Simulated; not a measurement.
`CO[SiH](Cl)C#N` + HI → `CO[SiH](Cl)I` + `C#N` at 500 K and 1 bar (ligand exchange at the Si–C bond).

Computed with an electronic-structure code on PBE0-D4/def2-TZVP structures; ΔE is electronic, products minus reactants. CCSD(T)/CBS adds triple-zeta CCSD(T) − MP2 to the extrapolated MP2 energy (def2 sets, frozen cores). This one scheme is used for every species. Elements past krypton have def2 core potentials. For I outer-core shells are correlated without core-valence functions, which leaves a few kJ/mol of doubt a bond. One conformer a species, not always the lowest.

```tsv
species	CCSD(T)/CBS energy (Eh)	H − E (kJ/mol)	S (J/(mol·K))
`CO[SiH](Cl)C#N`	-957.32533	213.1	442.2
HI	-298.03592	28.6	221.6
`CO[SiH](Cl)I`	-1162.05764	188.5	444.4
`C#N`	-93.32098	60.1	220.8
```

H − E and S are ideal-gas, rigid-rotor, harmonic terms from PBE0-D4/def2-TZVP, for one conformer and one mirror image of each species. 1 Eh = 2625.50 kJ/mol, R = 8.31446 J/(mol·K).

Problem. By hand: ΔE, ΔH, ΔS and ΔG.

Solution. ΔE = (-1162.05764) + (-93.32098) − (-957.32533) − (-298.03592) = -0.01737 Eh = -45.6 kJ/mol. Δ(H − E) = 188.5 + 60.1 − 213.1 − 28.6 = 6.9, so ΔH = -38.7 kJ/mol. ΔS = 444.4 + 220.8 − 442.2 − 221.6 = 1.4 J/(mol·K). ΔG = -38.7 − 500 × (1.4)/1000 = -39.4 kJ/mol.

Problem. By hand: the equilibrium constant, and the temperature at which ΔG would vanish if ΔH and ΔS stayed fixed.

Solution. log₁₀ K = −ΔG/(RT ln 10) = 4.1. ΔH and −TΔS have one sign here, so there is no such temperature.

The number of gas molecules stays the same, so ΔS is small and ΔH decides. A doubt of 5 kJ/mol in ΔE shifts log₁₀ K by 0.5 here. Other conformers and mirror images would add mixing entropy, several J/(mol·K) or more a flexible species. These are equilibria of isolated gas molecules and say nothing of rates. Largest T1 diagnostic: 0.014 (customary marks: 0.02 for closed shells, 0.045 for open ones).

ΔS is within the doubt of such terms, so its sign, and with it that verdict, could turn.

Wall-clock times of runs on species here (2 to 10 atoms): PBE0-D4/def2-TZVP relaxation (4 runs), 1.3 to 96 s each; PBE0-D4/def2-TZVP vibrational analysis (4 runs), 3.6 s to 4.9 min each. They ran on 2 to 4 threads of Arm Neoverse V1 (where recorded). Some hosts were shared with other jobs. The program was a development build.
